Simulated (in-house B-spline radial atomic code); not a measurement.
Successive ionisation energies of curium; each step leads to the configuration of the next row (after the last: [Kr] 4d10 4f14 5s2). NIST's values go from ground level to ground level; the uncertainty of those that are theory runs from under 0.1 % in few-electron ions to several per cent in heavy many-electron ones. Computed with a radial B-spline atomic code at the basis-set limit: non-relativistic Hartree-Fock, average of the configuration, point nuclei.

This level leaves out relativity, spin-orbit splitting included, which matters for heavy ions.

```tsv
ion	configuration	ionisation energy (eV)	tabulated value (eV)	tabulated kind	computed minus tabulated (eV)	highest orbital	largest mean radius (bohr)
Cm19+	[Xe] 4f14 5d9	498.3	489	tabulated theory	9.3	5d	0.74883
Cm20+	[Xe] 4f14 5d8	528.2	518	tabulated theory	10.2	5d	0.74201
Cm21+	[Xe] 4f14 5d7	558.4	550	tabulated theory	8.4	5d	0.73537
Cm22+	[Xe] 4f14 5d6	?	?	tabulated theory	?	?	?
Cm23+	[Xe] 4f14 5d5	620.2	611	tabulated theory	9.2	5d	0.72263
Cm24+	[Xe] 4f14 5d4	651.6	657	tabulated theory	-5.4	5d	0.7165
Cm25+	[Xe] 4f14 5d3	683.5	689	tabulated theory	-5.5	5d	0.71052
Cm26+	[Xe] 4f14 5d2	715.7	723	tabulated theory	-7.3	5d	0.70467
Cm27+	[Xe] 4f14 5d1	748.4	755	tabulated theory	-6.6	5d	0.69897
Cm28+	[Xe] 4f14	890.3	910	tabulated theory	-19.7	5p	0.66661
Cm29+	[Kr] 4d10 4f14 5s2 5p5	924.4	950	tabulated theory	-25.6	5p	0.66207
Cm30+	[Kr] 4d10 4f14 5s2 5p4	?	?	tabulated theory	?	?	?
Cm31+	[Kr] 4d10 4f14 5s2 5p3	993.5	1030	tabulated theory	-36.5	5p	0.65401
Cm32+	[Kr] 4d10 4f14 5s2 5p2	?	?	tabulated theory	?	?	?
Cm33+	[Kr] 4d10 4f14 5s2 5p1	1063.8	1180	tabulated theory	-116.2	5p	0.64622
```

Q: Fill in the row of Cm22+.

A: ionisation energy (eV): 589.1; tabulated value (eV): 580; computed minus tabulated (eV): 9.1; highest orbital: 5d; largest mean radius (bohr): 0.72892.

Q: Fill in the row of Cm30+.

A: ionisation energy (eV): 958.8; tabulated value (eV): 990; computed minus tabulated (eV): -31.2; highest orbital: 5p; largest mean radius (bohr): 0.658.

Q: Fill in the row of Cm32+.

A: ionisation energy (eV): 1028.5; tabulated value (eV): 1140; computed minus tabulated (eV): -111.5; highest orbital: 5p; largest mean radius (bohr): 0.65008.

Timing: 16 timed runs behind this took 0.06 to 0.12 s of wall time each (median 0.11 s), on one thread (processor not recorded).
